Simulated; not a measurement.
`OC(=S)N[SiH3]` and `NC(O)=S` differ in one atom or group.

PBE0-D4/def2-TZVP geometries, multiplicity 1. Each molecule was computed in one conformer, which needn't be the lowest.

```
                             property  `OC(=S)N[SiH3]`
    LUMO energy (PBE/def2-TZVPP) / eV            -1.57
    HOMO energy (PBE/def2-TZVPP) / eV            -5.58
HOMO energy (ωB97M-V/def2-TZVPP) / eV            -8.93
  HOMO–LUMO gap (PBE/def2-TZVPP) / eV             4.01
HOMO–LUMO gap (B3LYP/def2-TZVPP) / eV             5.66
  HOMO energy (B3LYP/def2-TZVPP) / eV            -6.52
```

(1) What does the change do to each property? (An estimate is asked.)

## Answers

(1) The calculation gave: 
```
                             property  `NC(O)=S`  shift
    LUMO energy (PBE/def2-TZVPP) / eV      -1.25   0.32
    HOMO energy (PBE/def2-TZVPP) / eV      -5.29   0.29
HOMO energy (ωB97M-V/def2-TZVPP) / eV      -8.71   0.22
  HOMO–LUMO gap (PBE/def2-TZVPP) / eV       4.04   0.03
HOMO–LUMO gap (B3LYP/def2-TZVPP) / eV       5.73   0.07
  HOMO energy (B3LYP/def2-TZVPP) / eV      -6.27   0.25
```

With PBE0 the HOMO rises by 0.26 eV and the LUMO rises by 0.33 eV, so the gap widens by about 0.07 eV. PBE moves the HOMO by 0.29 eV and ωB97M-V by 0.22 eV.

B3LYP here is the variant with VWN-RPA as its local correlation; programs differ in this.

Positive LUMOs are unbound, so they and the gaps depend on the basis.

Wall times of runs on species here (7 to 10 atoms): PBE0-D4/def2-TZVPP single point (2 runs), 2.6 to 2.9 s each on 2 to 4 threads; B97M-V/def2-TZVPP single point, 7.5 s on 2 threads; PBE0-D4/def2-TZVP relaxation (2 runs), 23 to 27 s each on 2 to 4 threads; PBE0-D4/def2-TZVP vibrational analysis, 78 s on 2 threads. The processor was Arm Neoverse V1. The hosts were shared with other jobs. The program was a development build.
